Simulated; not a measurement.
Values are calculated unless marked as measured or tabulated.
Coulomb parameter of the 5f shell of neutral protactinium in the model configuration [Rn] 5f0.5 6d1 7s2 7p1.5, as a second difference U = [E(n + 0.5) + E(n - 0.5) - 2 E(n)] / (0.5)^2 with all orbitals relaxed. "Bare": the charge of the atom changes with n. "Screened": the 7p shell takes up the change at fixed total charge, which measures U(5f,5f) + U(7p,7p) - 2 U(5f,7p). Level of theory: Dirac Kohn-Sham, PBEsol, spin-unpolarised, spherical densities, point nucleus; open shells are shared between the two j in proportion to 2j + 1 (a radial shooting solver on a logarithmic mesh with Libxc functionals).

| case | configuration | E - E(n) (eV) |
|---|---|---|
| start | [Rn] 5f0.5 6d1 7s2 7p1.5 | 0.000 |
| bare +0.5 | [Rn] 5f1 6d1 7s2 7p1.5 | -3.898 |
| bare -0.5 | [Rn] 6d1 7s2 7p1.5 | 6.515 |
| screened +0.5 | [Rn] 5f1 6d1 7s2 7p1 | -3.274 |
| screened -0.5 | [Rn] 6d1 7s2 7p2 | 4.527 |

U(bare) = 10.469 eV, U(screened by 7p) = 5.012 eV. The step up makes a negative ion, whose loosely bound charge lowers the bare value.

Timing: 5 timed runs behind this needed 0.18 to 0.26 s of wall time each (median 0.19 s), on one thread (processor not recorded).
